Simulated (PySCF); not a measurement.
## Substituent chemical shifts

Parent skeleton `[CH3:1][C:2]([NH2:3])=[S:4]`; one hydrogen on atom 3 is replaced by X. Hydrogens on one atom are averaged.

Level of theory: shielding tensors at PBE0/pcSseg-1 (GIAO), geometry from GFN2-xTB, in PySCF 2.14.0 with density-fitted response routines (isolated molecule, single conformer, non-relativistic, averaged over atoms made equivalent by symmetry, fast rotation or ring inversion).

Scale: ¹³C (σref 186.93) and ¹H (σref 31.72) vs TMS; ¹⁵N (σref 267.73) against NH3; ³³S (σref 503.73) against CS2 (reference shieldings calculated alike).

Parent (X = H): C1 32.4, C2 210.5, N3 146.6, S4 376.1, H(C1) 2.51 ppm. Effects are Δδ = δ(X) − δ(H), positive for deshielding.

Problem. Order these by the shift of H(C1), most shielded first.
A. X = COCH3
B. X = tBu
C. X = cBu

Solution. C (-0.12 ppm), B (+0.07 ppm), A (+0.65 ppm).

Problem. Order these by the shift of C1, most shielded first.
A. X = cBu
B. X = CH3
C. X = COCH3

Solution. A (-2.7 ppm), B (+1.5 ppm), C (+4.0 ppm).

Problem. Order these by the shift of N3, most shielded first.
A. X = COCH3
B. X = tBu
C. X = CH3

Solution. C (+8.6 ppm), B (+42.2 ppm), A (+68.4 ppm).

Experimental scales use liquid or dissolved standards, which lie at an offset from isolated NH3 (liquid NH3: subtract about 20 ppm). Unscaled 15N shifts of sp2 nitrogen often come out too high even then, by a few to some tens of ppm.

Time and hardware: 5 timed runs behind this (PBE0/pcSseg-1 NMR shielding; inputs of 9 to 21 atoms) took 5.3 to 57 s of wall time each (median 27 s), on one thread of Arm Neoverse N1 (where recorded). Some hosts were shared with other jobs, which can slow a run.
